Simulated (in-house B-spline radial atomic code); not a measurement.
Whole-atom quantities along the 31-electron series, configuration [Ar] 3d10 4s2 4p1. Breit and QED terms are first order and not part of the total energy; the density at the nucleus is averaged over the nuclear charge. Computed with a radial B-spline atomic code at the basis-set limit: Dirac-Hartree-Fock, average of the configuration, finite nuclei.

```json
{"ion": "Tl50+", "Z": "81", "E/Z² (Eh)": "-2.8082", "Σ<r²> (bohr²)": "1.0219", "n(0)/Z³ (bohr⁻³)": "4.298", "Lamb diamagnetic shielding (ppm)": "9448.84", "repulsion over attraction": "0.072165", "Breit energy (eV)": "600.3", "self-energy (eV)": "543.42", "vacuum polarisation (eV)": "-108.6", "Dirac less non-relativistic energy (Eh)": "-1296.7"}
{"ion": "Pb51+", "Z": "82", "E/Z² (Eh)": "-2.82", "Σ<r²> (bohr²)": "0.98829", "n(0)/Z³ (bohr⁻³)": "4.4818", "Lamb diamagnetic shielding (ppm)": "9621.04", "repulsion over attraction": "0.071165", "Breit energy (eV)": "626.11", "self-energy (eV)": "570.8", "vacuum polarisation (eV)": "-115.78", "Dirac less non-relativistic energy (Eh)": "-1371.71"}
{"ion": "Bi52+", "Z": "83", "E/Z² (Eh)": "-2.8319", "Σ<r²> (bohr²)": "0.95616", "n(0)/Z³ (bohr⁻³)": "4.6777", "Lamb diamagnetic shielding (ppm)": "9795.84", "repulsion over attraction": "0.070181", "Breit energy (eV)": "652.74", "self-energy (eV)": "599.38", "vacuum polarisation (eV)": "-123.41", "Dirac less non-relativistic energy (Eh)": "-1450.31"}
{"ion": "Po53+", "Z": "84", "E/Z² (Eh)": "-2.8437", "Σ<r²> (bohr²)": "0.92544", "n(0)/Z³ (bohr⁻³)": "4.8759", "Lamb diamagnetic shielding (ppm)": "9973.25", "repulsion over attraction": "0.069214", "Breit energy (eV)": "680.22", "self-energy (eV)": "629.21", "vacuum polarisation (eV)": "-131.5", "Dirac less non-relativistic energy (Eh)": "-1532.58"}
{"ion": "At54+", "Z": "85", "E/Z² (Eh)": "-2.8557", "Σ<r²> (bohr²)": "0.89605", "n(0)/Z³ (bohr⁻³)": "5.1129", "Lamb diamagnetic shielding (ppm)": "10153.7", "repulsion over attraction": "0.068261", "Breit energy (eV)": "708.59", "self-energy (eV)": "660.34", "vacuum polarisation (eV)": "-140.15", "Dirac less non-relativistic energy (Eh)": "-1618.88"}
{"ion": "Rn55+", "Z": "86", "E/Z² (Eh)": "-2.8676", "Σ<r²> (bohr²)": "0.86792", "n(0)/Z³ (bohr⁻³)": "5.2842", "Lamb diamagnetic shielding (ppm)": "10336.4", "repulsion over attraction": "0.067326", "Breit energy (eV)": "737.81", "self-energy (eV)": "692.81", "vacuum polarisation (eV)": "-149.18", "Dirac less non-relativistic energy (Eh)": "-1708.79"}
{"ion": "Fr56+", "Z": "87", "E/Z² (Eh)": "-2.8797", "Σ<r²> (bohr²)": "0.84095", "n(0)/Z³ (bohr⁻³)": "5.5331", "Lamb diamagnetic shielding (ppm)": "10522.6", "repulsion over attraction": "0.066403", "Breit energy (eV)": "768", "self-energy (eV)": "726.71", "vacuum polarisation (eV)": "-158.92", "Dirac less non-relativistic energy (Eh)": "-1803.24"}
{"ion": "Ra57+", "Z": "88", "E/Z² (Eh)": "-2.8919", "Σ<r²> (bohr²)": "0.81511", "n(0)/Z³ (bohr⁻³)": "5.7855", "Lamb diamagnetic shielding (ppm)": "10712", "repulsion over attraction": "0.065494", "Breit energy (eV)": "799.12", "self-energy (eV)": "762.12", "vacuum polarisation (eV)": "-169.25", "Dirac less non-relativistic energy (Eh)": "-1902.02"}
{"ion": "Ac58+", "Z": "89", "E/Z² (Eh)": "-2.9041", "Σ<r²> (bohr²)": "0.79031", "n(0)/Z³ (bohr⁻³)": "6.0957", "Lamb diamagnetic shielding (ppm)": "10905.1", "repulsion over attraction": "0.064596", "Breit energy (eV)": "831.26", "self-energy (eV)": "799.11", "vacuum polarisation (eV)": "-180.35", "Dirac less non-relativistic energy (Eh)": "-2005.61"}
{"ion": "Th59+", "Z": "90", "E/Z² (Eh)": "-2.9164", "Σ<r²> (bohr²)": "0.76652", "n(0)/Z³ (bohr⁻³)": "6.328", "Lamb diamagnetic shielding (ppm)": "11100.8", "repulsion over attraction": "0.063715", "Breit energy (eV)": "864.33", "self-energy (eV)": "837.73", "vacuum polarisation (eV)": "-191.92", "Dirac less non-relativistic energy (Eh)": "-2113.39"}
{"ion": "Pa60+", "Z": "91", "E/Z² (Eh)": "-2.9289", "Σ<r²> (bohr²)": "0.74366", "n(0)/Z³ (bohr⁻³)": "6.6977", "Lamb diamagnetic shielding (ppm)": "11301.2", "repulsion over attraction": "0.06284", "Breit energy (eV)": "898.52", "self-energy (eV)": "878.11", "vacuum polarisation (eV)": "-204.56", "Dirac less non-relativistic energy (Eh)": "-2226.85"}
{"ion": "U61+", "Z": "92", "E/Z² (Eh)": "-2.9413", "Σ<r²> (bohr²)": "0.72171", "n(0)/Z³ (bohr⁻³)": "6.9289", "Lamb diamagnetic shielding (ppm)": "11504", "repulsion over attraction": "0.061985", "Breit energy (eV)": "933.67", "self-energy (eV)": "920.28", "vacuum polarisation (eV)": "-217.56", "Dirac less non-relativistic energy (Eh)": "-2344.48"}
{"ion": "Np62+", "Z": "93", "E/Z² (Eh)": "-2.9541", "Σ<r²> (bohr²)": "0.70058", "n(0)/Z³ (bohr⁻³)": "7.3649", "Lamb diamagnetic shielding (ppm)": "11712.6", "repulsion over attraction": "0.061131", "Breit energy (eV)": "970.05", "self-energy (eV)": "964.46", "vacuum polarisation (eV)": "-231.96", "Dirac less non-relativistic energy (Eh)": "-2468.68"}
{"ion": "Pu63+", "Z": "94", "E/Z² (Eh)": "-2.9668", "Σ<r²> (bohr²)": "0.68028", "n(0)/Z³ (bohr⁻³)": "7.6277", "Lamb diamagnetic shielding (ppm)": "11923.3", "repulsion over attraction": "0.060297", "Breit energy (eV)": "1007.42", "self-energy (eV)": "1010.63", "vacuum polarisation (eV)": "-246.7", "Dirac less non-relativistic energy (Eh)": "-2597.19"}
{"ion": "Am64+", "Z": "95", "E/Z² (Eh)": "-2.9798", "Σ<r²> (bohr²)": "0.66073", "n(0)/Z³ (bohr⁻³)": "8.017", "Lamb diamagnetic shielding (ppm)": "12139.5", "repulsion over attraction": "0.059469", "Breit energy (eV)": "1046.03", "self-energy (eV)": "1058.95", "vacuum polarisation (eV)": "-262.74", "Dirac less non-relativistic energy (Eh)": "-2732.24"}
{"ion": "Cm65+", "Z": "96", "E/Z² (Eh)": "-2.9929", "Σ<r²> (bohr²)": "0.6419", "n(0)/Z³ (bohr⁻³)": "8.5214", "Lamb diamagnetic shielding (ppm)": "12361.4", "repulsion over attraction": "0.058645", "Breit energy (eV)": "1085.93", "self-energy (eV)": "1109.5", "vacuum polarisation (eV)": "-280.15", "Dirac less non-relativistic energy (Eh)": "-2874.04"}
{"ion": "Bk66+", "Z": "97", "E/Z² (Eh)": "-3.0062", "Σ<r²> (bohr²)": "0.62376", "n(0)/Z³ (bohr⁻³)": "8.9791", "Lamb diamagnetic shielding (ppm)": "12587.3", "repulsion over attraction": "0.057834", "Breit energy (eV)": "1127.01", "self-energy (eV)": "1162.3", "vacuum polarisation (eV)": "-298.46", "Dirac less non-relativistic energy (Eh)": "-3021.69"}
{"ion": "Cf67+", "Z": "98", "E/Z² (Eh)": "-3.0196", "Σ<r²> (bohr²)": "0.60627", "n(0)/Z³ (bohr⁻³)": "9.4377", "Lamb diamagnetic shielding (ppm)": "12817.9", "repulsion over attraction": "0.057032", "Breit energy (eV)": "1169.37", "self-energy (eV)": "1217.44", "vacuum polarisation (eV)": "-317.9", "Dirac less non-relativistic energy (Eh)": "-3175.77"}
{"ion": "Es68+", "Z": "99", "E/Z² (Eh)": "-3.0332", "Σ<r²> (bohr²)": "0.58941", "n(0)/Z³ (bohr⁻³)": "9.9492", "Lamb diamagnetic shielding (ppm)": "13054.2", "repulsion over attraction": "0.056238", "Breit energy (eV)": "1213.08", "self-energy (eV)": "1275.06", "vacuum polarisation (eV)": "-338.73", "Dirac less non-relativistic energy (Eh)": "-3336.95"}
{"ion": "Fm69+", "Z": "100", "E/Z² (Eh)": "-3.047", "Σ<r²> (bohr²)": "0.57314", "n(0)/Z³ (bohr⁻³)": "10.461", "Lamb diamagnetic shielding (ppm)": "13295.7", "repulsion over attraction": "0.055454", "Breit energy (eV)": "1258.14", "self-energy (eV)": "1335.31", "vacuum polarisation (eV)": "-360.85", "Dirac less non-relativistic energy (Eh)": "-3505.12"}
{"ion": "Md70+", "Z": "101", "E/Z² (Eh)": "-3.0611", "Σ<r²> (bohr²)": "0.55743", "n(0)/Z³ (bohr⁻³)": "11.041", "Lamb diamagnetic shielding (ppm)": "13543.5", "repulsion over attraction": "0.054674", "Breit energy (eV)": "1304.66", "self-energy (eV)": "1398.38", "vacuum polarisation (eV)": "-384.62", "Dirac less non-relativistic energy (Eh)": "-3681.1"}
{"ion": "No71+", "Z": "102", "E/Z² (Eh)": "-3.0753", "Σ<r²> (bohr²)": "0.54226", "n(0)/Z³ (bohr⁻³)": "11.661", "Lamb diamagnetic shielding (ppm)": "13797.6", "repulsion over attraction": "0.053902", "Breit energy (eV)": "1352.67", "self-energy (eV)": "1464.45", "vacuum polarisation (eV)": "-410.04", "Dirac less non-relativistic energy (Eh)": "-3865"}
{"ion": "Lr72+", "Z": "103", "E/Z² (Eh)": "-3.0898", "Σ<r²> (bohr²)": "0.52761", "n(0)/Z³ (bohr⁻³)": "12.262", "Lamb diamagnetic shielding (ppm)": "14057.5", "repulsion over attraction": "0.053139", "Breit energy (eV)": "1402.15", "self-energy (eV)": "1533.69", "vacuum polarisation (eV)": "-436.95", "Dirac less non-relativistic energy (Eh)": "-4056.64"}
{"ion": "Rf73+", "Z": "104", "E/Z² (Eh)": "-3.1045", "Σ<r²> (bohr²)": "0.51345", "n(0)/Z³ (bohr⁻³)": "12.966", "Lamb diamagnetic shielding (ppm)": "14325.2", "repulsion over attraction": "0.052379", "Breit energy (eV)": "1453.3", "self-energy (eV)": "1606.42", "vacuum polarisation (eV)": "-466.03", "Dirac less non-relativistic energy (Eh)": "-4257.41"}
```

(1) With what power of Z does the column «Breit energy (eV)» change over this range?

## Answers

(1) A fit of the logarithm of its size against log Z from Z = 81 to 104 has slope 3.53.

Time and hardware: 48 timed runs behind this took 0.04 to 1.2 s of wall time each (median 0.3 s), on one thread (processor not recorded).
